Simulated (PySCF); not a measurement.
All values below come from PBE0-D3(BJ)/def2-TZVP // PBE0-D3(BJ)/def2-SVP (PySCF). All species are isolated molecules in the gas phase. Excitations are Tamm–Dancoff values on a coarser integration grid. The basis has no diffuse functions, so Rydberg states are missing or too high.

Reference species (SMILES): `[SiH3]c1cc(Cl)cc2ccsc12` (neutral, multiplicity 1).

```
Property                                      Result
-------------------------------------------  -------
T1 excitation (TDA)                          3.29 eV
brightest of the four lowest singlets (TDA)  5.65 eV
```

Changed species: `[SiH3]c1cc2c(Cl)cccc2s1`.

Problem. Predict the effect on the T1 excitation (TDA) and brightest of the four lowest singlets (TDA).

Solution. the T1 excitation (TDA) falls by 0.16 eV, to 3.13 eV; the brightest of the four lowest singlets (TDA) drops by 0.14 eV, to 5.51 eV.
